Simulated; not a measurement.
The cluster FeC₄⁺. Total charge 1; doublet. Geometry PBE-D4/def2-SVP; atoms count from 1.

```
atom   x (Å)   y (Å)   z (Å)
 Fe1   0.904  -0.564  -0.031
  C2  -0.616   0.344   0.693
  C3   0.174   0.008  -1.673
  C4   0.152  -0.211   1.662
  C5  -0.613   0.423  -0.651
```

The charge 1 doublet is spin-contaminated (final ⟨S²⟩ up to 1.69, 0.75 for a pure state). No other spin state of charge 1 was run. Another isomer (doublet) lies 0.73 eV lower at PBE0-D4/def2-TZVP; other spin states weren't run for this one.

(1) Estimate the Mulliken populations from the PBE0/def2-TZVP orbitals of the program.

(2) Where does the spin sit?

(3) And the Mayer bond orders between bonded heavy atoms (over 0.3)?

## Answers

(1) 
```json
{"atom": "Fe1", "charge (e)": "0.94", "spin (α − β)": "2.49", "d electrons": "6.49"}
{"atom": "C2", "charge (e)": "0.10", "spin (α − β)": "-0.13", "d electrons": "–"}
{"atom": "C3", "charge (e)": "-0.07", "spin (α − β)": "-0.61", "d electrons": "–"}
{"atom": "C4", "charge (e)": "-0.07", "spin (α − β)": "-0.61", "d electrons": "–"}
{"atom": "C5", "charge (e)": "0.10", "spin (α − β)": "-0.13", "d electrons": "–"}
```
Mulliken values and Mayer orders depend strongly on the basis.

(2) Summed by element: Fe 2.49, C -1.49, of 1 unpaired in all. Largest on single atoms: Fe1 2.49, C3 -0.61, C4 -0.61.

(3) Fe1–C2 0.53 (1.91 Å); Fe1–C3 0.96 (1.89 Å); Fe1–C4 0.96 (1.89 Å); Fe1–C5 0.53 (1.91 Å); C2–C4 1.52 (1.36 Å); C2–C5 1.56 (1.35 Å); C3–C5 1.52 (1.36 Å).
